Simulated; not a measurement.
Mg4+, configuration [He] 2s2 2p(up 2.25, down 1.75) (fractional occupations, a model configuration).

Method: non-relativistic Kohn-Sham, TPSS, spin-polarised, spherical densities, point nucleus; meta-GGA in the generalised Kohn-Sham scheme; computed with a radial shooting solver on a logarithmic mesh with Libxc functionals.

Energy parts (hartree):
part                      energy
total                 -192.13626
kinetic                191.88014
electron-nucleus      -435.55310
Hartree                 65.59656
exchange-correlation   -14.05987

Orbitals (lengths in bohr, moments of r in powers of bohr; r(max) is where P^2 peaks):
| orbital | occ. | eigenvalue (hartree) | r(max) |
|---|---|---|---|
| 1s up | 1 | -50.08487 | 0.08540 |
| 1s down | 1 | -50.05563 | 0.08539 |
| 2s up | 1 | -5.96180 | 0.5268 |
| 2s down | 1 | -5.90275 | 0.5279 |
| 2p up | 2.25 | -4.77478 | 0.4488 |
| 2p down | 1.75 | -4.71037 | 0.4502 |

The highest occupied level is 2p down at -128.18 eV. The density falls to 0.001 e/bohr^3 at r = 1.89 bohr. Virial ratio -V/T = 2.00133. Spin moment in Bohr magnetons: 0.5.

The run behind this took 0.23 s on one thread (processor not recorded).
